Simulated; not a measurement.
Vertical singlet–triplet gap (eV) of eight compounds of closed-shell metals: PBE beside CAM-B3LYP, computed with an electronic-structure code for isolated molecules in the bases named; differences from unrounded values. The eight are the first of their class met in an unordered collection, after screening for sound electronic states; none was chosen by its value. Functionals give these values as differences of separate SCF runs (ΔSCF), EOM-CCSD as a root; each molecule has one DFT geometry for both levels.

```
molecule                                                                                                                                              basis  CAM-B3LYP   PBE  difference
------------------------------------------------------------------------------------------------------------------------------------------------  ---------  ---------  ----  ----------
Al(F)(Br)(OMe) (CH3AlBrFO), SMILES [F][Al]([O]C)[Br]                                                                                              def2-SVPD       6.32  5.34       -0.98
Al(F)2(OH)(AsH3) (AlAsF2H4O), SMILES [AsH3].[OH][Al]([F])[F] (of its parts, which are bonded in the computed structure), neutral, multiplicity 1  def2-SVPD       7.03  6.50       -0.53
C₂H₉AlSi, SMILES [SiH3][Al]([CH3])[CH3]                                                                                                           def2-SVPD       4.10  3.64       -0.47
AlFBr2, SMILES [Al]([Br])([F])[Br]                                                                                                                def2-SVPD       5.99  5.18       -0.81
C2H3AlBrF, SMILES [Br][Al]([CH]=C)[F]                                                                                                             def2-SVPD       4.01  4.06        0.06
Ga(F)(Cl)2(OH2) (Cl₂FGaH₂O), SMILES O.[F][Ga]([Cl])[Cl] (of its parts, which are bonded in the computed structure), neutral, multiplicity 1       def2-SVPD       6.50  5.60       -0.90
Ga(H)(Cl)2(OH2) (Cl2GaH3O), SMILES O.[Cl][GaH][Cl] (of its parts, which are bonded in the computed structure), neutral, multiplicity 1            def2-SVPD       6.75  5.86       -0.89
Be(NMe2)(SH) (C2H7BeNS), SMILES [Be]([SH])[N](C)C                                                                                                 def2-SVPD       5.24  4.77       -0.47
```

PBE lies below CAM-B3LYP in 7 and above it in 1 of the eight; the mean signed difference is -0.62 and the largest -0.98 eV.
